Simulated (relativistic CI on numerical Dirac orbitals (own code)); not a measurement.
## Line list: Electric-dipole lines, Fr XL

Method of calculation: Dirac-Coulomb-Breit CI, separate exchange-only KLI orbitals for each configuration, QED by a radiative potential, unscaled Slater integrals (own radial code, finite nucleus).

Configurations in the expansion (outside the closed core [Ar] 3d10): 4s²4p⁶4d¹⁰4f², 4s²4p⁶4d⁹4f³, 4s²4p⁶4d¹⁰4f5s, 4s²4p⁵4d¹⁰4f³, 4s²4p⁶4d¹⁰4f5p, 4s²4p⁶4d¹⁰5s², 4s4p⁶4d¹⁰4f³, 4s²4p⁶4d¹⁰5s5p, 4s²4p⁶4d¹⁰4f5d, 4s²4p⁶4d⁹4f²5s, 4s²4p⁶4d¹⁰5p², 4s²4p⁶4d¹⁰5s5d, 4s²4p⁶4d¹⁰4f5f, 4s²4p⁶4d⁹4f²5p, 4s²4p⁶4d¹⁰5p5d, 4s²4p⁶4d¹⁰4f5g, 4s²4p⁶4d¹⁰4f6s, 4s²4p⁶4d¹⁰5d², 4s²4p⁶4d¹⁰4f6p, 4s²4p⁵4d¹⁰4f²5s, 4s²4p⁶4d¹⁰4f6d, 4s²4p⁶4d¹⁰4f6g, 4s²4p⁶4d¹⁰4f7s, 4s4p⁶4d¹⁰4f5s², 4s4p⁶4d¹⁰4f5p². Double excitations out of closed p, d and f shells are left out; levels of such configurations are missing from the list, as are those of other unlisted configurations, and high levels can miss mixing partners.

| λ vac (Å) | Lower | Upper | A (s⁻¹) | log gf | S velocity/length |
| --- | --- | --- | --- | --- | --- |
| 33.628 | 4s²4p⁶4d¹⁰4f² ³F2 [2] | 4s²4p⁶4d⁹4f³ ³D°1 [390] | 6.99e+12 | 0.55 | 0.69 |
| 33.912 | 4s²4p⁶4d¹⁰4f² ³F3 [5] | 4s²4p⁶4d⁹4f³ ³D°2 [396] | 5.41e+12 | 0.67 | 0.69 |
| 33.915 | 4s²4p⁶4d¹⁰4f² ¹G4 [4] | 4s²4p⁶4d⁹4f³ ¹F°3 [394] | 2.03e+12 | 0.39 | 0.69 |
| 33.971 | 4s²4p⁶4d¹⁰4f² ³P2 [8] | 4s²4p⁶4d⁹4f³ ³S°1 [399] | 6.19e+12 | 0.51 | 0.69 |
| 34.094 | 4s²4p⁶4d¹⁰4f² ³H4 [1] | 4s²4p⁶4d⁹4f³ ³G°3 [378] | 7.35e+12 | 0.95 | 0.68 |
| 34.105 | 4s²4p⁶4d¹⁰4f² ¹G4 [4] | 4s²4p⁶4d⁹4f³ ³D°3 [393] | 6.09e+12 | 0.87 | 0.69 |
| 34.161 | 4s²4p⁶4d¹⁰4f² ³H4 [1] | 4s²4p⁶4d⁹4f³ ³F°3 [376] | 1.26e+12 | 0.19 | 0.68 |
| 34.211 | 4s²4p⁶4d¹⁰4f² ³H5 [3] | 4s²4p⁶4d⁹4f³ ³G°4 [389] | 8.98e+12 | 1.15 | 0.68 |
| 34.294 | 4s²4p⁶4d¹⁰4f² ³H6 [7] | 4s²4p⁶4d⁹4f³ ³G°5 [395] | 9.34e+12 | 1.26 | 0.68 |
| 34.308 | 4s²4p⁶4d¹⁰4f² ¹I6 [11] | 4s²4p⁶4d⁹4f³ ¹H°5 [400] | 9.52e+12 | 1.27 | 0.68 |
| 34.462 | 4s²4p⁶4d¹⁰4f² ³F2 [2] | 4s²4p⁶4d⁹4f³ ³G°3 [378] | 9.36e+11 | 0.07 | 0.70 |
| 34.609 | 4s²4p⁶4d¹⁰4f² ¹I6 [11] | 4s²4p⁶4d⁹4f³ ¹I°6 [398] | 8.88e+12 | 1.32 | 0.69 |
| 34.659 | 4s²4p⁶4d¹⁰4f² ³H6 [7] | 4s²4p⁶4d⁹4f³ ³H°6 [391] | 8.31e+12 | 1.29 | 0.69 |
| 34.667 | 4s²4p⁶4d¹⁰4f² ³P2 [8] | 4s²4p⁶4d⁹4f³ ³D°3 [393] | 1.62e+12 | 0.31 | 0.69 |
| 34.730 | 4s²4p⁶4d¹⁰4f² ³P1 [9] | 4s²4p⁶4d⁹4f³ ³D°2 [396] | 2.91e+12 | 0.42 | 0.69 |
| 34.748 | 4s²4p⁶4d¹⁰4f² ³H5 [3] | 4s²4p⁶4d⁹4f³ ³H°5 [385] | 7.44e+12 | 1.17 | 0.69 |
| 34.918 | 4s²4p⁶4d¹⁰4f² ³H4 [1] | 4s²4p⁶4d⁹4f³ ³H°4 [367] | 7.87e+12 | 1.11 | 0.68 |
| 34.959 | 4s²4p⁶4d¹⁰4f² ³F4 [10] | 4s²4p⁶4d⁹4f³ ¹F°3 [394] | 1.73e+12 | 0.35 | 0.67 |
| 34.962 | 4s²4p⁶4d¹⁰4f² ¹G4 [4] | 4s²4p⁶4d⁹4f³ ³H°5 [385] | 6.92e+11 | 0.14 | 0.68 |
| 35.028 | 4s²4p⁶4d¹⁰4f² ³F3 [5] | 4s²4p⁶4d⁹4f³ ³F°3 [383] | 2.18e+12 | 0.45 | 0.68 |
| 35.205 | 4s²4p⁶4d¹⁰4f² ³F4 [10] | 4s²4p⁶4d⁹4f³ ³F°4 [392] | 7.22e+12 | 1.08 | 0.68 |
| 35.208 | 4s²4p⁶4d¹⁰4f² ¹G4 [4] | 4s²4p⁶4d⁹4f³ ³F°4 [380] | 5.42e+12 | 0.96 | 0.68 |
| 35.235 | 4s²4p⁶4d¹⁰4f² ³F2 [2] | 4s²4p⁶4d⁹4f³ ³D°1 [371] | 2.55e+12 | 0.15 | 0.67 |
| 35.281 | 4s²4p⁶4d¹⁰4f² ³P2 [8] | 4s²4p⁶4d⁹4f³ ³P°2 [388] | 2.61e+12 | 0.39 | 0.68 |
| 35.391 | 4s²4p⁶4d¹⁰4f² ³P2 [12] | 4s²4p⁶4d⁹4f³ ¹D°2 [397] | 5.70e+12 | 0.73 | 0.68 |
| 35.578 | 4s²4p⁶4d¹⁰4f² ³P1 [9] | 4s²4p⁶4d⁹4f³ ³P°2 [388] | 2.65e+12 | 0.40 | 0.68 |
| 35.599 | 4s²4p⁶4d¹⁰4f² ³P2 [8] | 4s²4p⁶4d⁹4f³ ³F°3 [383] | 2.44e+12 | 0.51 | 0.68 |
| 35.608 | 4s²4p⁶4d¹⁰4f² ³P2 [12] | 4s²4p⁶4d⁹4f³ ¹F°3 [394] | 3.01e+12 | 0.60 | 0.68 |
| 35.610 | 4s²4p⁶4d¹⁰4f² ³F3 [5] | 4s²4p⁶4d⁹4f³ ³D°2 [374] | 1.84e+12 | 0.24 | 0.67 |
| 35.878 | 4s²4p⁶4d¹⁰4f² ³F3 [5] | 4s²4p⁶4d⁹4f³ ³F°3 [373] | 3.73e+12 | 0.70 | 0.68 |
| 35.880 | 4s²4p⁶4d¹⁰4f² ³F4 [10] | 4s²4p⁶4d⁹4f³ ³G°5 [387] | 5.06e+12 | 1.03 | 0.68 |
| 35.935 | 4s²4p⁶4d¹⁰4f² ³F2 [2] | 4s²4p⁶4d⁹4f³ ³F°2 [356] | 5.66e+12 | 0.74 | 0.67 |
| 36.147 | 4s²4p⁶4d¹⁰4f² ³F3 [5] | 4s²4p⁶4d⁹4f³ ³G°4 [370] | 2.08e+12 | 0.56 | 0.68 |
| 36.201 | 4s²4p⁶4d¹⁰4f² ³P2 [8] | 4s²4p⁶4d⁹4f³ ³D°2 [374] | 3.13e+12 | 0.49 | 0.67 |
| 36.319 | 4s²4p⁶4d¹⁰4f² ³F2 [2] | 4s²4p⁶4d⁹4f³ ³G°3 [344] | 2.30e+12 | 0.50 | 0.68 |
| 36.344 | 4s²4p⁶4d¹⁰4f² ³P0 [6] | 4s²4p⁶4d⁹4f³ ³D°1 [371] | 2.95e+12 | 0.24 | 0.67 |
| 36.350 | 4s²4p⁶4d¹⁰4f² ¹G4 [4] | 4s²4p⁶4d⁹4f³ ¹H°5 [366] | 1.67e+12 | 0.56 | 0.68 |
| 36.429 | 4s²4p⁶4d¹⁰4f² ¹I6 [11] | 4s²4p⁶4d⁹4f³ ³I°7 [381] | 3.84e+12 | 1.06 | 0.68 |
| 36.454 | 4s²4p⁶4d¹⁰4f² ³F3 [5] | 4s²4p⁶4d⁹4f³ ³G°4 [363] | 1.36e+12 | 0.39 | 0.68 |
| 36.580 | 4s²4p⁶4d¹⁰4f² ¹G4 [4] | 4s²4p⁶4d⁹4f³ ¹H°5 [360] | 2.08e+12 | 0.66 | 0.68 |
| 36.933 | 4s²4p⁶4d¹⁰4f² ³H6 [7] | 4s²4p⁶4d⁹4f³ ¹K°7 [362] | 3.19e+12 | 0.99 | 0.68 |
| 36.940 | 4s²4p⁶4d¹⁰4f² ³H5 [3] | 4s²4p⁶4d⁹4f³ ³I°6 [346] | 3.07e+12 | 0.91 | 0.68 |
| 37.796 | 4s²4p⁶4d¹⁰4f² ³H4 [1] | 4s²4p⁶4d⁹4f³ ³I°5 [274] | 1.13e+12 | 0.42 | 0.67 |
| 38.046 | 4s²4p⁶4d¹⁰4f² ³H4 [1] | 4s²4p⁶4d⁹4f³ ³I°5 [264] | 1.67e+12 | 0.60 | 0.67 |
| 41.696 | 4s²4p⁶4d¹⁰4f² ³H4 [1] | 4s²4p⁶4d⁹4f³ ³I°5 [140] | 3.55e+11 | 0.01 | 0.66 |

Terms are leading LS components. Brackets give the number of a level in order of energy, since labels repeat. The list gives strong lines, with weight on those to low levels, among the lowest 400 of 1958 levels, so that lines to higher ones, which can be the strongest, are missing. Levels whose partners in the same complex of configurations lie outside the list can be far off, and so can their lines. Rates are taken at the computed energies, electric ones in the length gauge. A velocity-to-length ratio far from 1 marks an uncertain rate.

At this charge energies of transitions that change n are usually good to better than 1 %, and those within a shell (Δn = 0) to a few per cent. Terms inside the open d or f shell come out 10 to 20 % too wide with unscaled integrals.

LS names give the leading component of a level, which can be under half, so a name can repeat, a term be missing and a line seem to break the LS rules.

The run behind this took 2.6 s of wall time on one thread of Intel Xeon 6975P-C (Granite Rapids). The host was shared, so the time is rough.
